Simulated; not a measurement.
Species: neutral curium. Configuration: [Rn] 5f7 7s2 7p1 (not the ground configuration).

Calculated with a radial shooting solver on a logarithmic mesh with Libxc functionals: Dirac Kohn-Sham, PBE, spin-unpolarised, spherical densities, point nucleus; open shells are shared between the two j in proportion to 2j + 1.

Energy parts (eV):
total: -853521.39
kinetic: 1074972.71
electron-nucleus: -2230055.09
Hartree: 315668.38
exchange-correlation: -14107.39

Orbitals (lengths in bohr, moments of r in powers of bohr):
\begin{tabular}{lrrr}
orbital & occ. & eigenvalue (eV) & <1/r> \\ \hline
1s1/2 & 2 & -128645.3 & 133.4 \\
2s1/2 & 2 & -24424.67 & 34.02 \\
2p1/2 & 2 & -23573.34 & 33.86 \\
2p3/2 & 4 & -18828.73 & 23.94 \\
3s1/2 & 2 & -6253.483 & 12.30 \\
3p1/2 & 2 & -5868.485 & 12.17 \\
3p3/2 & 4 & -4762.850 & 9.546 \\
3d3/2 & 4 & -4167.682 & 9.450 \\
3d5/2 & 6 & -3949.236 & 8.946 \\
4s1/2 & 2 & -1637.296 & 5.272 \\
4p1/2 & 2 & -1462.035 & 5.152 \\
4p3/2 & 4 & -1167.592 & 4.251 \\
4d3/2 & 4 & -893.0898 & 4.075 \\
4d5/2 & 6 & -839.8157 & 3.898 \\
4f5/2 & 6 & -478.4088 & 3.647 \\
4f7/2 & 8 & -464.0252 & 3.580 \\
5s1/2 & 2 & -374.8968 & 2.368 \\
5p1/2 & 2 & -304.7825 & 2.254 \\
5p3/2 & 4 & -231.4868 & 1.914 \\
5d3/2 & 4 & -129.5028 & 1.695 \\
5d5/2 & 6 & -118.5686 & 1.626 \\
5f5/2 & 3 & -9.9677 & 1.109 \\
5f7/2 & 4 & -8.5644 & 1.077 \\
6s1/2 & 2 & -58.3418 & 0.9981 \\
6p1/2 & 2 & -37.5897 & 0.8858 \\
6p3/2 & 4 & -25.6022 & 0.7404 \\
7s1/2 & 2 & -5.8469 & 0.3436 \\
7p1/2 & 0.333333 & -2.5823 & 0.2629 \\
7p3/2 & 0.666667 & -1.7361 & 0.2199 \\
\end{tabular}

The highest occupied level is 7p3/2 at -1.736 eV. The density falls to 0.001 e/bohr^3 at r = 5.47 bohr.

The calculation behind this needed 0.25 s of wall time on one thread (processor not recorded).
